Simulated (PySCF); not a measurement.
These compounds are isomers of formula C3H5F3O.

A. `CO[C@H](F)C(F)F`
B. CF3(CH2)2OH (OCCC(F)(F)F)
C. `InChI=1S/C3H5F3O/c1-2-7-3(4,5)6/h2H2,1H3`

Spectrum 1. ¹H NMR (400 MHz, computed): δ 4.25 (q, J = 7.6 Hz, 2H), 1.47 (t, J = 7.6 Hz, 3H). ¹³C{¹H} NMR (computed): δ 130.7 (C, q, J = 325.0 Hz), 67.4 (CH2, q, J = 2.7 Hz), 16.3 (CH3).

Spectrum 2. ¹H NMR (400 MHz, computed): δ 6.17 (ddd, J = 61.3, 59.4, 10.1 Hz, 1H), 5.41 (ddd, J = 72.9, 10.8, 6.5 Hz, 1H), 3.87 (d, J = 2.4 Hz, 3H). ¹³C{¹H} NMR (computed): δ 121.4 (CH, ddd, J = 320.6, 298.5, 48.1 Hz), 116.3 (CH, ddd, J = 271.4, 41.3, 18.3 Hz), 59.0 (CH3).

Spectrum 3. ¹H NMR (400 MHz, computed): δ 4.18 (t, J = 7.6 Hz, 2H), 2.29 (qt, J = 8.9, 7.6 Hz, 2H), 0.11 (br s, 1H). ¹³C{¹H} NMR (computed): δ 134.1 (C, q, J = 344.2 Hz), 62.2 (CH2, q, J = 2.8 Hz), 43.4 (CH2, q, J = 25.8 Hz).

PySCF 2.14.0 with density-fitted response routines calculation with spin–spin couplings from B3LYP/pcJ-1 (spin–dipole term left out of most H,H and C,H couplings), coordinates at the GFN2-xTB level and GIAO PBE0/pcSseg-1 shieldings; rapidly exchanging positions averaged, one conformer, non-relativistic, no solvent.

Chemical shifts δ = σref − σ; ¹H (σref 31.72) and ¹³C (σref 186.93) against TMS, all at this level. Multiplet labels drop J under 1 Hz and among equivalent protons, and merge close values. Unscaled 3J(H,H) run several per cent high. Vicinal couplings that depend on rotamer populations or ring flexing (ring, CH–CH, X–H and H–F types) are those of the one conformer. One-bond C–F couplings are unscaled and too large by tens of Hz. Shifts are as computed. Against solution values, carbons near 30 ppm lie about +3 ppm off and those near 130 ppm about +5 ppm. Of 1211 compounds with measured shifts, 218 miss one by over three times the rms of a fit or turn the order of signals round; such compounds aren't used in these exercises. Across acyclic CH2–CH2 and CH–CH2 bonds, 3J(H,H) assumes equally populated rotamers. OH and NH positions are gas-phase values without hydrogen bonding to other molecules.

Match each spectrum to its structure.

Answers

1–C, 2–A, 3–B.

- Spectrum 1 (C): 3 ¹³C signals; δC 130.7 is a CF3 carbon; δC 67.4 is an sp3 CH2 bonded to O.
- Spectrum 2 (A): 3 ¹³C signals; δC 121.4 is an sp3 CH bonded to 2 F; δC 116.3 is an sp3 CH bonded to F and O.
- Spectrum 3 (B): 3 ¹³C signals; δC 134.1 is a CF3 carbon; δC 62.2 is an sp3 CH2 bonded to O.

Wall-clock times with 12 atoms in the input: PBE0/pcSseg-1 NMR shielding (3 runs), 10 to 19 s each; B3LYP/pcJ-1 indirect spin-spin coupling (3 runs), 33 to 43 s each. They ran on one thread of Intel Xeon Platinum 8488C (where recorded). The times give a sense of scale, and aren't a controlled comparison. Some hosts were shared with other jobs.
